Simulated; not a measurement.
Results of a calculation; reference values are marked as such.
The neptunium ion Np4+, 89 electrons, occupied as [Rn] 5f3 (the NIST ground configuration).

Code: a radial shooting solver on a logarithmic mesh with Libxc functionals. Model: scalar-relativistic Kohn-Sham, LDA (Slater exchange, Perdew-Wang correlation), spin-polarised, spherical densities, point nucleus; open shells are filled with parallel spins first (spin-orbit coupling, left out, can overturn this in heavy ions).

Energy parts (Ry):
part                        energy
total                  -57500.8583
kinetic                 68021.2485
electron-nucleus      -145694.1164
Hartree                 21103.5979
exchange-correlation     -931.5883

Orbitals (lengths in bohr, moments of r in powers of bohr; <r^-3> diverges for s and p1/2; r(max) is where P^2 peaks; r(90%) holds 90 % of the orbital's charge):
orbital  occ.  eigenvalue (Ry)  <r^-3>      <r^2>  r(90%)    r(max)
1s up       1        -8759.660       -  0.0002535  0.0249  0.007960
1s down     1        -8759.660       -  0.0002535  0.0249  0.007960
2s up       1        -1647.132       -   0.003784  0.0881   0.04748
2s down     1        -1647.131       -   0.003784  0.0881   0.04748
2p up       3        -1363.189   49740   0.003407  0.0863   0.04072
2p down     3        -1363.188   49740   0.003407  0.0863   0.04072
3s up       1        -419.5914       -    0.02425   0.214    0.1345
3s down     1        -419.5685       -    0.02425   0.214    0.1345
3p up       3        -341.0432   12120    0.02613   0.224    0.1376
3p down     3        -341.0196   12120    0.02613   0.224    0.1376
3d up       5        -274.2080    1333    0.02177   0.211    0.1125
3d down     5        -274.1890    1333    0.02177   0.211    0.1125
4s up       1        -109.7946       -     0.1117   0.450    0.2993
4s down     1        -109.7774       -     0.1117   0.450    0.2993
4p up       3        -84.15788    3206     0.1310   0.490    0.3206
4p down     3        -84.14198    3206     0.1309   0.490    0.3206
4d up       5        -58.82903   322.1     0.1427   0.521    0.3236
4d down     5        -58.81165   322.1     0.1426   0.521    0.3236
4f up       7        -32.10963   72.31     0.1411   0.538    0.2801
4f down     7        -32.08514   72.32     0.1410   0.537    0.2801
5s up       1        -26.89918       -     0.4753   0.920    0.6199
5s down     1        -26.81967       -     0.4741   0.919    0.6194
5p up       3        -18.90342   773.4     0.6060    1.05    0.6898
5p down     3        -18.80215   777.1     0.6042    1.04    0.6891
5d up       5        -10.61389   63.74     0.8372    1.25    0.7786
5d down     5        -10.49162   64.13     0.8348    1.25    0.7772
5f up       3         -3.12314   7.097      1.906    1.98     1.002
5f down     0         -2.99826   7.025      1.952    2.01     1.002
6s up       1         -6.47071       -      2.197    1.98     1.303
6s down     1         -6.34996       -      2.217    1.99     1.305
6p up       3         -4.43564   141.0      3.178    2.40     1.541
6p down     3         -4.34197   137.4      3.228    2.42     1.548

The highest occupied level is 5f up at -42.493 eV. Summed over all electrons, <r^2> = 47.15 bohr^2, which gives a Langevin (diamagnetic) susceptibility term of -37.3 x 10^-6 cm^3/mol. For comparison, the ionisation energy in NIST's Atomic Spectra Database is 48 eV (theoretical). In exact Kohn-Sham theory the highest level is minus the ionisation energy, but local and semilocal functionals leave it too shallow, through self-interaction and a potential that decays too fast; potentials with the right tail come closer. Spin moment in Bohr magnetons: 3. The density falls to 0.001 e/bohr^3 at r = 3.39 bohr.

Run on one thread of a shared host, so times are rough (Arm Neoverse V2): 0.34 s of CPU time, 0.34 s wall, 15 iterations on 2516 mesh points.
